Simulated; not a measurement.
Ts I, configuration [Rn] 5f14 6d10 7s2 7p5 (a chosen configuration; the ground configuration is not known).

Method: Dirac Kohn-Sham, PBEsol, spin-unpolarised, spherical densities, point nucleus; open shells fill j = l - 1/2 first; computed with a radial shooting solver on a logarithmic mesh with Libxc functionals.

Energy parts (eV):
part                       energy
total                 -1464719.88
kinetic                2314069.05
electron-nucleus      -4268056.20
Hartree                 510085.14
exchange-correlation    -20817.87

Orbitals (lengths in bohr, moments of r in powers of bohr; <r^-3> diverges for s and p1/2; r(max) is where P^2 peaks; r(90%) holds 90 % of the orbital's charge):
orbital	occ.	eigenvalue (eV)	<r^-3>	r(max)	r(90%)
1s1/2	2	-219062.6	-	0.004493	0.0171
2s1/2	2	-45602.18	-	0.03121	0.0593
2p1/2	2	-44159.04	-	0.01966	0.0497
2p3/2	4	-29984.05	87980	0.03281	0.0692
3s1/2	2	-12339.57	-	0.09109	0.146
3p1/2	2	-11718.63	-	0.08271	0.139
3p3/2	4	-8257.883	24450	0.1080	0.174
3d3/2	4	-7437.596	4445	0.08130	0.154
3d5/2	6	-6890.613	2833	0.08724	0.162
4s1/2	2	-3612.822	-	0.2026	0.301
4p1/2	2	-3322.196	-	0.1974	0.300
4p3/2	4	-2320.908	7323	0.2434	0.364
4d3/2	4	-1917.735	1314	0.2293	0.359
4d5/2	6	-1766.948	804.1	0.2406	0.375
4f5/2	6	-1239.698	222.0	0.1952	0.355
4f7/2	8	-1194.687	199.0	0.2000	0.362
5s1/2	2	-988.7596	-	0.4018	0.580
5p1/2	2	-859.4321	-	0.4053	0.593
5p3/2	4	-562.8064	2165	0.4899	0.717
5d3/2	4	-389.1352	356.7	0.5025	0.763
5d5/2	6	-349.2573	213.6	0.5249	0.798
6s1/2	2	-206.3010	-	0.7807	1.15
6p1/2	2	-157.4836	-	0.8151	1.22
5f5/2	6	-141.3185	46.45	0.5520	0.924
5f7/2	8	-132.1870	40.99	0.5636	0.946
6p3/2	4	-88.1163	477.5	1.003	1.53
6d3/2	4	-33.3381	57.57	1.150	1.91
6d5/2	6	-27.1153	32.61	1.215	2.05
7s1/2	2	-24.1580	-	1.672	2.68
7p1/2	2	-12.2432	-	1.892	3.24
7p3/2	3	-4.5558	42.17	2.595	4.77

The highest occupied level is 7p3/2 at -4.556 eV. Summed over all electrons, <r^2> = 97.44 bohr^2, which gives a Langevin (diamagnetic) susceptibility term of -77.2 x 10^-6 cm^3/mol.

The run behind this took 3.2 s on one thread (processor not recorded).
